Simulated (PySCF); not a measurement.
PySCF input file for B(F)(Me)(NHMe) (C2H7BFN), SMILES B(C)(NC)F, PBE/def2-TZVP. Geometry: B3LYP-D3(BJ)/def2-SVP. This is a generated structure with no PubChem entry under its InChIKey; it may be hypothetical. The values are those of a single conformer.

```python
import numpy as np
from pyscf import gto, scf, dft, lo
from pyscf.data import radii
from pyscf.prop.polarizability import rks as pol

mol = gto.M(
    atom='''
    B    -0.05761839   -0.50729837    0.00000000
    F    -1.40747395   -0.42379795    0.00000000
    C     0.60912071   -1.93426819    0.00000000
    H     1.71004121   -1.91241420    0.00000000
    H     0.27846897   -2.50895344   -0.88244579
    H     0.27846896   -2.50895344    0.88244578
    N     0.66922804    0.69116643   -0.00000000
    C     0.12666207    2.03543087    0.00000000
    H     1.68154217    0.63820888   -0.00000000
    H     0.43892305    2.60723229   -0.89191388
    H     0.43892304    2.60723229    0.89191388
    H    -0.97030292    1.98317993   -0.00000001
    ''',
    basis='def2-TZVP',
    charge=0,
    spin=0,
    symmetry=True,
    max_memory=1600,
    verbose=4,
)
mf = dft.RKS(mol, xc='pbe').density_fit(auxbasis='def2-universal-jkfit')
mf.grids.level = 3
mf.conv_tol = 1e-10
mf.max_cycle = 100
mf.kernel()
mf.analyze()

# [left out here: the lines that compute and print the populations, bond orders and multipoles]
```

Output:

```
PySCF version 2.14.0

[INPUT] verbose = 4
[INPUT] num. atoms = 12
[INPUT] num. electrons = 40
[INPUT] charge = 0
[INPUT] spin (= nelec alpha-beta = 2S) = 0
[INPUT] symmetry True subgroup None
[INPUT] Mole.unit = angstrom
[INPUT] Symbol           X                Y                Z      unit          X                Y                Z       unit  Magmom
[INPUT]  1 B     -0.057618390000  -0.507298370000   0.000000000000 AA   -0.108882976838  -0.958654982738   0.000000000000 Bohr   0.0
[INPUT]  2 F     -1.407473950000  -0.423797950000   0.000000000000 AA   -2.659740292960  -0.800862057652   0.000000000000 Bohr   0.0
[INPUT]  3 C      0.609120710000  -1.934268190000   0.000000000000 AA    1.151071318701  -3.655237130558   0.000000000000 Bohr   0.0
[INPUT]  4 H      1.710041210000  -1.912414200000   0.000000000000 AA    3.231509548620  -3.613939074729   0.000000000000 Bohr   0.0
[INPUT]  5 H      0.278468970000  -2.508953440000  -0.882445790000 AA    0.526230087490  -4.741234860885  -1.667580862875 Bohr   0.0
[INPUT]  6 H      0.278468960000  -2.508953440000   0.882445780000 AA    0.526230068592  -4.741234860885   1.667580843978 Bohr   0.0
[INPUT]  7 N      0.669228040000   0.691166430000   0.000000000000 AA    1.264657710479   1.306115259193   0.000000000000 Bohr   0.0
[INPUT]  8 C      0.126662070000   2.035430870000   0.000000000000 AA    0.239356622670   3.846406889785   0.000000000000 Bohr   0.0
[INPUT]  9 H      1.681542170000   0.638208880000   0.000000000000 AA    3.177654168207   1.206039993465   0.000000000000 Bohr   0.0
[INPUT] 10 H      0.438923050000   2.607232290000  -0.891913880000 AA    0.829444354259   4.926954971223  -1.685472959898 Bohr   0.0
[INPUT] 11 H      0.438923040000   2.607232290000   0.891913880000 AA    0.829444335362   4.926954971223   1.685472959898 Bohr   0.0
[INPUT] 12 H     -0.970302920000   1.983179930000  -0.000000010000 AA   -1.833606776666   3.747666923434  -0.000000018897 Bohr   0.0

nuclear repulsion = 169.712603446435
[...]
MO #163 (A' #109), energy= 4.15140864836242 occ= 0
MO #164 (A" #55), energy= 4.17758024046385 occ= 0
MO #165 (A' #110), energy= 4.20461914812935 occ= 0
MO #166 (A' #111), energy= 4.24415242351971 occ= 0
MO #167 (A' #112), energy= 4.30279288211506 occ= 0
MO #168 (A" #56), energy= 4.36374367449577 occ= 0
MO #169 (A' #113), energy= 4.37646100366179 occ= 0
MO #170 (A" #57), energy= 4.5459369030504 occ= 0
MO #171 (A" #58), energy= 4.64996569063261 occ= 0
MO #172 (A' #114), energy= 4.66014267019148 occ= 0
MO #173 (A" #59), energy= 4.88683835191919 occ= 0
MO #174 (A' #115), energy= 4.93369515196227 occ= 0
MO #175 (A" #60), energy= 4.96044311011651 occ= 0
MO #176 (A' #116), energy= 5.09845237581621 occ= 0
MO #177 (A' #117), energy= 5.21815954253318 occ= 0
MO #178 (A' #118), energy= 5.31107093357344 occ= 0
MO #179 (A' #119), energy= 5.40071409777896 occ= 0
MO #180 (A' #120), energy= 5.62829087784441 occ= 0
MO #181 (A' #121), energy= 6.76406998777815 occ= 0
MO #182 (A" #61), energy= 6.76501539496541 occ= 0
MO #183 (A" #62), energy= 6.88787028560902 occ= 0
MO #184 (A' #122), energy= 6.90322360876855 occ= 0
MO #185 (A" #63), energy= 6.99048096508678 occ= 0
MO #186 (A' #123), energy= 7.10773426610762 occ= 0
MO #187 (A' #124), energy= 7.28323572560348 occ= 0
MO #188 (A" #64), energy= 8.23977141157612 occ= 0
MO #189 (A' #125), energy= 8.32728528110413 occ= 0
MO #190 (A" #65), energy= 8.61499987646797 occ= 0
MO #191 (A' #126), energy= 8.76018328832752 occ= 0
MO #192 (A' #127), energy= 8.82250031507434 occ= 0
MO #193 (A' #128), energy= 15.4806858228931 occ= 0
MO #194 (A' #129), energy= 22.034086489711 occ= 0
MO #195 (A' #130), energy= 22.0969386914312 occ= 0
MO #196 (A' #131), energy= 31.9495096029595 occ= 0
MO #197 (A' #132), energy= 56.6737896885778 occ= 0
 ** Mulliken pop on meta-lowdin orthogonal AOs  **
 ** Mulliken pop  **
pop of  0 B 1s            1.99955
pop of  0 B 2s            0.71004
pop of  0 B 3s            0.00593
pop of  0 B 4s            0.00031
pop of  0 B 5s            0.00069
pop of  0 B 2px           0.55600
pop of  0 B 2py           0.78560
pop of  0 B 2pz           0.53314
pop of  0 B 3px           0.01697
pop of  0 B 3py           0.00876
pop of  0 B 3pz           0.00247
pop of  0 B 4px           0.00160
pop of  0 B 4py           0.00126
pop of  0 B 4pz           0.00030
pop of  0 B 3dxy          0.00302
pop of  0 B 3dyz          0.00215
pop of  0 B 3dz^2         0.00086
pop of  0 B 3dxz          0.00505
pop of  0 B 3dx2-y2       0.00082
pop of  0 B 4dxy          0.00061
pop of  0 B 4dyz          0.00012
pop of  0 B 4dz^2         0.00009
pop of  0 B 4dxz          0.00034
pop of  0 B 4dx2-y2       0.00094
pop of  0 B 4f-3          0.00032
pop of  0 B 4f-2          0.00006
pop of  0 B 4f-1          0.00058
pop of  0 B 4f+0          0.00047
pop of  0 B 4f+1          0.00043
pop of  0 B 4f+2          0.00003
pop of  0 B 4f+3          0.00038
pop of  1 F 1s            1.99995
pop of  1 F 2s            1.77934
pop of  1 F 3s            0.00285
pop of  1 F 4s            0.00072
pop of  1 F 5s            0.00001
pop of  1 F 2px           1.72619
pop of  1 F 2py           1.92797
pop of  1 F 2pz           1.85778
pop of  1 F 3px           0.00033
pop of  1 F 3py           0.00375
pop of  1 F 3pz           0.00141
pop of  1 F 4px           0.00020
pop of  1 F 4py           0.00009
pop of  1 F 4pz           0.00011
pop of  1 F 3dxy          0.00101
pop of  1 F 3dyz          0.00002
pop of  1 F 3dz^2         0.00105
pop of  1 F 3dxz          0.00128
pop of  1 F 3dx2-y2       0.00314
pop of  1 F 4dxy          0.00008
pop of  1 F 4dyz          0.00001
pop of  1 F 4dz^2         0.00018
pop of  1 F 4dxz          0.00012
pop of  1 F 4dx2-y2       0.00051
pop of  1 F 4f-3          0.00005
pop of  1 F 4f-2          0.00000
pop of  1 F 4f-1          0.00000
pop of  1 F 4f+0          0.00002
pop of  1 F 4f+1          0.00008
pop of  1 F 4f+2          0.00004
pop of  1 F 4f+3          0.00016
pop of  2 C 1s            1.99985
pop of  2 C 2s            1.03766
pop of  2 C 3s            0.00209
pop of  2 C 4s            0.00134
pop of  2 C 5s            0.00005
pop of  2 C 2px           1.12430
pop of  2 C 2py           1.18906
pop of  2 C 2pz           1.11966
pop of  2 C 3px           0.00263
pop of  2 C 3py           0.00124
pop of  2 C 3pz           0.00139
pop of  2 C 4px           0.00040
pop of  2 C 4py           0.00051
pop of  2 C 4pz           0.00005
pop of  2 C 3dxy          0.00037
pop of  2 C 3dyz          0.00044
pop of  2 C 3dz^2         0.00063
pop of  2 C 3dxz          0.00050
pop of  2 C 3dx2-y2       0.00075
pop of  2 C 4dxy          0.00016
pop of  2 C 4dyz          0.00030
pop of  2 C 4dz^2         0.00012
pop of  2 C 4dxz          0.00008
pop of  2 C 4dx2-y2       0.00033
pop of  2 C 4f-3          0.00003
pop of  2 C 4f-2          0.00005
pop of  2 C 4f-1          0.00086
pop of  2 C 4f+0          0.00001
pop of  2 C 4f+1          0.00039
pop of  2 C 4f+2          0.00003
pop of  2 C 4f+3          0.00080
pop of  3 H 1s            0.87620
pop of  3 H 2s            0.00322
pop of  3 H 3s            0.00209
pop of  3 H 2px           0.00054
pop of  3 H 2py           0.00009
pop of  3 H 2pz           0.00005
pop of  4 H 1s            0.85849
pop of  4 H 2s            0.00394
pop of  4 H 3s            0.00230
pop of  4 H 2px           0.00008
pop of  4 H 2py           0.00024
pop of  4 H 2pz           0.00033
pop of  5 H 1s            0.85849
pop of  5 H 2s            0.00394
pop of  5 H 3s            0.00230
pop of  5 H 2px           0.00008
pop of  5 H 2py           0.00024
pop of  5 H 2pz           0.00033
pop of  6 N 1s            1.99989
pop of  6 N 2s            1.22067
pop of  6 N 3s            0.00210
pop of  6 N 4s            0.00078
pop of  6 N 5s            0.00002
pop of  6 N 2px           1.23829
pop of  6 N 2py           1.21552
pop of  6 N 2pz           1.60477
pop of  6 N 3px           0.00207
pop of  6 N 3py           0.00145
pop of  6 N 3pz           0.01115
pop of  6 N 4px           0.00064
pop of  6 N 4py           0.00015
pop of  6 N 4pz           0.00016
pop of  6 N 3dxy          0.00059
pop of  6 N 3dyz          0.00026
pop of  6 N 3dz^2         0.00246
pop of  6 N 3dxz          0.00009
pop of  6 N 3dx2-y2       0.00095
pop of  6 N 4dxy          0.00009
pop of  6 N 4dyz          0.00007
pop of  6 N 4dz^2         0.00024
pop of  6 N 4dxz          0.00006
pop of  6 N 4dx2-y2       0.00024
pop of  6 N 4f-3          0.00006
pop of  6 N 4f-2          0.00001
pop of  6 N 4f-1          0.00038
pop of  6 N 4f+0          0.00031
pop of  6 N 4f+1          0.00041
pop of  6 N 4f+2          0.00001
pop of  6 N 4f+3          0.00089
pop of  7 C 1s            1.99985
pop of  7 C 2s            1.02547
pop of  7 C 3s            0.00254
pop of  7 C 4s            0.00096
pop of  7 C 5s            0.00005
pop of  7 C 2px           1.12556
pop of  7 C 2py           0.93597
pop of  7 C 2pz           1.13743
pop of  7 C 3px           0.00236
pop of  7 C 3py           0.00438
pop of  7 C 3pz           0.00228
pop of  7 C 4px           0.00036
pop of  7 C 4py           0.00067
pop of  7 C 4pz           0.00014
pop of  7 C 3dxy          0.00077
pop of  7 C 3dyz          0.00244
pop of  7 C 3dz^2         0.00117
pop of  7 C 3dxz          0.00110
pop of  7 C 3dx2-y2       0.00119
pop of  7 C 4dxy          0.00019
pop of  7 C 4dyz          0.00006
pop of  7 C 4dz^2         0.00010
pop of  7 C 4dxz          0.00018
pop of  7 C 4dx2-y2       0.00023
pop of  7 C 4f-3          0.00002
pop of  7 C 4f-2          0.00003
pop of  7 C 4f-1          0.00087
pop of  7 C 4f+0          0.00001
pop of  7 C 4f+1          0.00039
pop of  7 C 4f+2          0.00003
pop of  7 C 4f+3          0.00064
pop of  8 H 1s            0.75131
pop of  8 H 2s            0.00488
pop of  8 H 3s            0.00414
pop of  8 H 2px           0.00057
pop of  8 H 2py           0.00010
pop of  8 H 2pz           0.00148
pop of  9 H 1s            0.87937
pop of  9 H 2s            0.00376
pop of  9 H 3s            0.00250
pop of  9 H 2px           0.00017
pop of  9 H 2py           0.00024
pop of  9 H 2pz           0.00046
pop of  10 H 1s           0.87937
pop of  10 H 2s           0.00376
pop of  10 H 3s           0.00250
pop of  10 H 2px          0.00017
pop of  10 H 2py          0.00024
pop of  10 H 2pz          0.00046
pop of  11 H 1s           0.85739
pop of  11 H 2s           0.00491
pop of  11 H 3s           0.00277
pop of  11 H 2px          0.00065
pop of  11 H 2py          0.00010
pop of  11 H 2pz          0.00009
 [note: PySCF takes these on meta-Lowdin orbitals]
 ** Mulliken atomic charges  **
charge of    0B =      0.36108
charge of    1F =     -0.30843
charge of    2C =     -0.48608
charge of    3H =      0.11781
charge of    4H =      0.13462
charge of    5H =      0.13462
charge of    6N =     -0.30479
charge of    7C =     -0.24744
charge of    8H =      0.23752
charge of    9H =      0.11350
charge of   10H =      0.11350
charge of   11H =      0.13410
Dipole moment(X, Y, Z, Debye):  1.87228,  1.08689, -0.00000
Mulliken charges [ 0.2757 -0.2571 -0.4573  0.1079  0.1348  0.1348 -0.2587 -0.2793  0.2055
  0.1231  0.1231  0.1476] spin [0. 0. 0. 0. 0. 0. 0. 0. 0. 0. 0. 0.]
lowdin charges [-0.881   0.3074 -0.2735  0.1388  0.1515  0.1515  0.1585 -0.3127  0.1985
  0.1143  0.1143  0.1324] spin [0. 0. 0. 0. 0. 0. 0. 0. 0. 0. 0. 0.]
meta_lowdin charges [ 0.3611 -0.3084 -0.4861  0.1178  0.1346  0.1346 -0.3048 -0.2474  0.2375
  0.1135  0.1135  0.1341] spin [0. 0. 0. 0. 0. 0. 0. 0. 0. 0. 0. 0.]
IAO charges [ 0.4627 -0.3307 -0.6075  0.1463  0.1641  0.1641 -0.3983 -0.3194  0.2716
  0.1418  0.1418  0.1634] spin [0. 0. 0. 0. 0. 0. 0. 0. 0. 0. 0. 0.]
bond order B1-F2: Mayer 1.178, Wiberg (Lowdin) 1.992
bond order B1-C3: Mayer 1.042, Wiberg (Lowdin) 1.312
bond order B1-H4: Mayer 0.018, Wiberg (Lowdin) 0.118
bond order C3-H4: Mayer 0.951, Wiberg (Lowdin) 0.871
bond order B1-H5: Mayer 0.020, Wiberg (Lowdin) 0.127
bond order C3-H5: Mayer 0.944, Wiberg (Lowdin) 0.856
bond order B1-H6: Mayer 0.020, Wiberg (Lowdin) 0.127
bond order C3-H6: Mayer 0.944, Wiberg (Lowdin) 0.856
bond order B1-N7: Mayer 1.374, Wiberg (Lowdin) 1.720
bond order F2-N7: Mayer -0.002, Wiberg (Lowdin) 0.104
bond order C3-N7: Mayer -0.006, Wiberg (Lowdin) 0.133
bond order B1-C8: Mayer 0.035, Wiberg (Lowdin) 0.239
bond order N7-C8: Mayer 0.935, Wiberg (Lowdin) 1.324
bond order B1-H9: Mayer 0.018, Wiberg (Lowdin) 0.133
bond order N7-H9: Mayer 0.916, Wiberg (Lowdin) 0.833
bond order C8-H10: Mayer 0.962, Wiberg (Lowdin) 0.924
bond order C8-H11: Mayer 0.962, Wiberg (Lowdin) 0.924
bond order C8-H12: Mayer 0.970, Wiberg (Lowdin) 0.905
dipole / D [ 1.8723  1.0869 -0.    ] traceless quadrupole (Buckingham) / D A [[-0.9599  0.3647 -0.    ]
 [ 0.3647  1.9732  0.    ]
 [-0.      0.     -1.0133]]
ESP charges [ 0.6059 -0.2715 -0.9523  0.1995  0.2374  0.2374 -0.4195 -0.2918  0.2962
  0.1116  0.1116  0.1354]
Isotropic polarizability 49.5544870639
Polarizability anisotropy 20.4979396594
```

The run converged.
